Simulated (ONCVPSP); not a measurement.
Pseudopotential generation for Re: ONCV, PBEsol, scalar-relativistic.

rhenium (Re), optimised norm-conserving Vanderbilt (ONCV), made with ONCVPSP 4.0.1 (PBEsol, scalar-relativistic). Core [Kr] 4d10 4f14, reference 5s2 5p6 5d5 6s2. Waves: 5s+6s: rc 1.55 bohr, ncon 4, nbas 7, qcut 7.8 1/bohr, 3 projectors, debl 1.7 Ha; 5p: rc 1.30 bohr, ncon 4, nbas 9, qcut 5.3 1/bohr, 2 projectors, debl 2.2 Ha; 5d: rc 2.65 bohr, ncon 4, nbas 8, qcut 5.9 1/bohr, 2 projectors, debl 0.7 Ha; f scattering state at 0.23 Ha: rc 2.15 bohr, ncon 4, nbas 9, qcut 5.1 1/bohr, 2 projectors, debl 2.1 Ha. Local part: polynomial inside 0.80 bohr (lpopt 5, dvloc0 6 Ha). Core correction: Teter function, fcfact 3.5, rcfact 1.15.

All-electron outer shells of the reference configuration (PBEsol, scalar-relativistic, ld1.x):

```tsv
shell	level (eV)	outermost node (bohr)	outermost maximum (bohr)
5s	-85.29	0.52	0.93
5p	-47.03	0.56	1.06
4f	-42.34	–	0.41
6s	-5.98	1.24	2.57
5d	-5.40	0.62	1.43
```

Results:

```
Cutoffs needed             : 137 Ha and 165 Ha (the cutoffs (Ha) at which the residual kinetic energy of the hardest occupied pseudo-wave falls to 1 and 0.1 mHa per electron)
Ghost test                 : ghosts flagged at negative energy: s at -47.9 eV; GHOST(+) flagged for d at 176.2 eV, p at 190.9 eV; a true bound ghost makes a file unfit for plane-wave use
Largest excitation error   : +10 meV (all-electron minus pseudo) for 5s2 5p6 5d4 6s2, out of 4 test configurations
rms error of d²Exc/dni dnj : 6.47 mHa without and 2.92 mHa with the model core
```

Generation and tests took about 6.3 s on one core of a shared server CPU.
